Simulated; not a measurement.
A set of 12 reactions (group exchange), with CCSD(T)/CBS values in kJ/mol:

```tsv
reaction	ΔE
`NBCl` + `C=CC` → `C/C=C\BCl` + NH₃	106.3
`[SiH3][SiH2]Br` + `[Cl][GeH3]` → `[Cl][GeH2][SiH2]Br` + SiH₄	-14.1
`F[B]([SiH3])[AlH][AsH2]` + `C[SiH2]O` → `O[SiH2]C[AsH2]` + `F[B]([AlH2])[SiH3]`	94.8
`B[Te][SiH2]N` + `CC(C)=O` → `CC(=O)[SiH2]N` + `B[Te]C`	92.1
`[CH3][Al]([F])[BH]O` + `FC(F)([SiH3])Cl` → `[CH3][Al]([SiH3])[BH]O` + `FC(F)(F)Cl`	214.3
`CBC(Cl)Br` + SiH₄ → `CBC([SiH3])Cl` + HBr	-50.5
`[SiH3]OC[TeH]` + `F[SiH3]` → `F[SiH2][TeH]` + `CO[SiH3]`	-92.7
`CCCC(C(C)=O)C(C)=O` + `CCCl` → `CCC(C)Cl` + `CC(=O)C(C)C(C)=O`	-14.4
`COCCCF` + `N=CO` → `COCC(=N)O` + `CCF`	-19.1
`NC[Se][SiH3]` + `CC(F)Cl` → `C[Se]CN` + `FC([SiH3])Cl`	103.2
`C[CH](S)[SbH2]` + `CO[SiH](N)F` → `N[SiH](F)[O][SbH2]` + `CC(C)S`	-102.2
`C=C(F)CF` + SiH₄ → `C=C(F)C[SiH3]` + H–F	-93.5
```

Gas-phase electronic energies from the program, PBE0-D4/def2-TZVP geometries. CCSD(T)/CBS is the MP2 limit (def2-TZVPP, def2-QZVPP) plus CCSD(T) − MP2 in def2-TZVPP, frozen cores. This one scheme is used for every species. DFT in def2-TZVPP. B3LYP here is the variant with VWN-RPA as its local correlation; programs differ in this. def2 core potentials past Kr. For As, Br, Ge, Sb, Se, Te outer-core shells are correlated without core-valence functions, which leaves a few kJ/mol of doubt a bond. Scalar relativity is left out up to krypton. Each species was taken in one conformer, which may not be the lowest. Close contacts that the SMILES don't draw, and that count in the energies: Br···B 2.46 Å in `CBC(Cl)Br`.

**Question.** Give the mean, mean absolute and largest difference (level minus CCSD(T)/CBS, kJ/mol) for: PBE-D4, PBE0-D4, ωB97X-V, ωB97M-V, r2SCAN, B3LYP, HF/def2-TZVPP, MP2/def2-TZVPP, SCS-MP2/def2-TZVPP, CCSD/def2-TZVPP, MP2/def2-QZVPP, SCS-MP2/def2-QZVPP, MP2/CBS(def2), CCSD/CBS(def2). (Estimate.)

**Answer.** The program gave:
| level | mean | mean absolute | largest |
| --- | --- | --- | --- |
| PBE-D4 | -0.9 | 6.3 | -29.0 |
| PBE0-D4 | -0.8 | 6.1 | -29.9 |
| ωB97X-V | -0.1 | 4.7 | 17.2 |
| ωB97M-V | -0.2 | 3.2 | 11.4 |
| r2SCAN | -0.1 | 5.9 | -18.0 |
| B3LYP | 1.8 | 4.9 | 24.6 |
| HF/def2-TZVPP | 2.7 | 8.3 | 34.6 |
| MP2/def2-TZVPP | 0.5 | 2.9 | -7.3 |
| SCS-MP2/def2-TZVPP | 1.1 | 2.8 | -6.8 |
| CCSD/def2-TZVPP | 0.2 | 2.9 | -9.7 |
| MP2/def2-QZVPP | 0.5 | 3.7 | 12.2 |
| SCS-MP2/def2-QZVPP | 1.1 | 2.6 | 12.2 |
| MP2/CBS(def2) | 0.6 | 4.4 | 16.1 |
| CCSD/CBS(def2) | 0.3 | 1.7 | -4.1 |

The largest T1 diagnostic in the set is 0.015, for `B[Te]C` (customary mark 0.02).

CCSD(T)/CBS is a level of theory with its own doubt, and the functionals carry their triple-zeta basis error, so these figures describe this set and don't rank the functionals.

Wall times of runs on species here (2 to 24 atoms): PBE-D4/def2-TZVPP single point (46 runs), 0.2 to 12 s each on 2 to 8 threads, plus one NVIDIA H100 GPU for 2 of the runs; wB97X-V/def2-TZVPP single point (46 runs), 0.4 to 19 s each on 2 to 8 threads, plus one NVIDIA H100 GPU for 2 of the runs; MP2/def2-QZVPP single point (39 runs), 6 to 54 s each on 2 to 8 threads, plus one NVIDIA H100 GPU for 2 of the runs; PBE0-D4/def2-TZVP vibrational analysis (34 runs), 1.2 s to 5.1 min each on 2 to 8 threads. They ran on various AMD EPYC, Arm Neoverse and Intel Xeon processors (where recorded). Some hosts and some GPUs were shared with other jobs. The program was a development build.
